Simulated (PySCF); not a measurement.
C2H6BFS2, singlet, at a GFN2-xTB geometry; PBE/6-31G, SS(V)PE(dimethylsulfoxide) in PySCF.

Here is a job for PySCF.
```python
from pyscf import gto, scf, dft, solvent

mol = gto.M(
    atom='''
B     0.24373563    0.45839347    0.27642896
F     0.40069658    1.75039466    0.54445753
S    -0.98575872   -0.01398388   -0.95784225
C    -1.63970391    1.61963906   -1.43824492
H    -2.08212509    2.09869035   -0.57088229
H    -2.39204665    1.43886354   -2.19815421
H    -0.83351821    2.22662323   -1.83716652
S     1.26160712   -0.72409701    1.15794465
C     0.69008222   -2.31189081    0.45880192
H    -0.37144453   -2.42962904    0.64926711
H     1.25517386   -3.09065017    0.95836212
H     0.88316890   -2.32661226   -0.60866910
''',
    basis='6-31g',
    verbose=4,
)

mf = dft.RKS(mol)
mf.xc = 'pbe'
mf = mf.PCM()
mf.with_solvent.method = 'SS(V)PE'
mf.with_solvent.eps = 46.826
mf.kernel()
mf.analyze()
```

What the program printed (banner, timings and long lists left out):

```
PySCF version 2.14.0

[INPUT] verbose = 4
[INPUT] num. atoms = 12
[INPUT] num. electrons = 64
[INPUT] charge = 0
[INPUT] spin (= nelec alpha-beta = 2S) = 0
[INPUT] symmetry False subgroup None
[INPUT] Mole.unit = angstrom
[INPUT] Symbol           X                Y                Z      unit          X                Y                Z       unit  Magmom
[...]
nuclear repulsion = 350.061750269283
number of shells = 46
number of NR pGTOs = 204
number of NR cGTOs = 74
basis = 6-31g
ecp = {}

******** <class 'pyscf.solvent._attach_solvent.PCMRKS'> ********
method = PCMRKS
initial guess = minao
damping factor = 0
level_shift factor = 0
DIIS = <class 'pyscf.scf.diis.CDIIS'>
diis_start_cycle = 1
diis_space = 8
diis_damp = 0
SCF conv_tol = 1e-09
SCF conv_tol_grad = None
SCF max_cycles = 50
direct_scf = True
direct_scf_tol = 1e-13
XC library pyscf.dft.libxc version 7.1.2
    S. Lehtola, C. Steigemann, M. J. T. Oliveira, and M. A. L. Marques,  SoftwareX 7, 1–5 (2018)
XC functionals = pbe
    J. P. Perdew, K. Burke, and M. Ernzerhof,  Phys. Rev. Lett. 77, 3865 (1996)
    J. P. Perdew, K. Burke, and M. Ernzerhof,  Phys. Rev. Lett. 78, 1396 (1997)
    J. P. Perdew, K. Burke, and M. Ernzerhof,  Phys. Rev. Lett. 77, 3865 (1996)
    J. P. Perdew, K. Burke, and M. Ernzerhof,  Phys. Rev. Lett. 78, 1396 (1997)
radial grids:
    Treutler-Ahlrichs [JCP 102, 346 (1995); DOI:10.1063/1.469408] (M4) radial grids

becke partition: Becke, JCP 88, 2547 (1988); DOI:10.1063/1.454033
pruning grids: <function nwchem_prune>
grids dens level: 3
symmetrized grids: False
atomic radii adjust function: <function treutler_atomic_radii_adjust>
small_rho_cutoff = 0
******** <class 'pyscf.solvent.pcm.PCM'> (In testing) ********

WARN: PCM is an experimental feature. It is still in testing.
Features and APIs may be changed in the future.

lebedev_order = 29 (302 grids per sphere)
eps = 46.826
frozen = False
Set gradient conv threshold to 3.16228e-05
Initial guess from minao.
tot grids = 153152
PCM E_diel = -0.000418200519506936
Solvent Energy = -0.000418200519506936
init E= -1000.74704987537
[...]
PCM E_diel = -0.00891435481860665
Solvent Energy = -0.00891435481860665
cycle= 1 E= -1000.22191789304  delta_E= 0.525  |g|= 0.568  |ddm|= 3.46
[...]
PCM E_diel = -0.00940892704699065
Solvent Energy = -0.00940892704699065
cycle= 2 E= -1000.07008618475  delta_E= 0.152  |g|= 1.09  |ddm|= 1.55
[...]
PCM E_diel = -0.00736014618169148
Solvent Energy = -0.00736014618169148
cycle= 3 E= -1000.28674236952  delta_E= -0.217  |g|= 0.128  |ddm|= 1.04
[...]
PCM E_diel = -0.00741539262524056
Solvent Energy = -0.00741539262524056
cycle= 4 E= -1000.2905984824  delta_E= -0.00386  |g|= 0.0382  |ddm|= 0.186
[...]
PCM E_diel = -0.00757629013548088
Solvent Energy = -0.00757629013548088
cycle= 5 E= -1000.29094043841  delta_E= -0.000342  |g|= 0.0112  |ddm|= 0.0614
[...]
PCM E_diel = -0.00747268066580421
Solvent Energy = -0.00747268066580421
cycle= 6 E= -1000.290986785  delta_E= -4.63e-05  |g|= 0.00148  |ddm|= 0.0219
[...]
PCM E_diel = -0.00748134197221159
Solvent Energy = -0.00748134197221159
cycle= 7 E= -1000.29098724541  delta_E= -4.6e-07  |g|= 0.000411  |ddm|= 0.00219
[...]
PCM E_diel = -0.00748061308579501
Solvent Energy = -0.00748061308579501
cycle= 8 E= -1000.29098729113  delta_E= -4.57e-08  |g|= 0.00011  |ddm|= 0.000589
[...]
PCM E_diel = -0.00748104698818753
Solvent Energy = -0.00748104698818753
cycle= 9 E= -1000.29098729393  delta_E= -2.8e-09  |g|= 1.41e-05  |ddm|= 0.000148
[...]
PCM E_diel = -0.00748108366538896
Solvent Energy = -0.00748108366538896
cycle= 10 E= -1000.29098729398  delta_E= -4.75e-11  |g|= 6.74e-06  |ddm|= 2.86e-05
[...]
PCM E_diel = -0.00748101765193553
Solvent Energy = -0.00748101765193553
Extra cycle  E= -1000.29098729396  delta_E= 2.21e-11  |g|= 1.08e-05  |ddm|= 2.45e-05
converged SCF energy = -1000.29098729396
**** SCF Summaries ****
Total Energy =                       -1000.290987293956277
Nuclear Repulsion Energy =             350.061750269282982
One-electron Energy =                -2075.476350709771395
Two-electron Energy =                  725.131094164183992
Two-electron Coulomb Energy =          803.636058286465300
DFT Exchange-Correlation Energy =      -78.504964122281265
HOMO-LUMO gap [eV] =                     5.111594753965651
**** MO energy ****
[...]
 ** Mulliken pop on meta-lowdin orthogonal AOs  **
 ** Mulliken pop  **
 ** Mulliken atomic charges  **
charge of    0B =      0.03392
charge of    1F =     -0.22334
charge of    2S =      0.03009
charge of    3C =     -0.38712
charge of    4H =      0.14390
charge of    5H =      0.15268
charge of    6H =      0.14374
charge of    7S =      0.05162
charge of    8C =     -0.38951
charge of    9H =      0.14461
charge of   10H =      0.15466
charge of   11H =      0.14474
Dipole moment(X, Y, Z, Debye): -1.56019, -0.49896, -1.54991
```
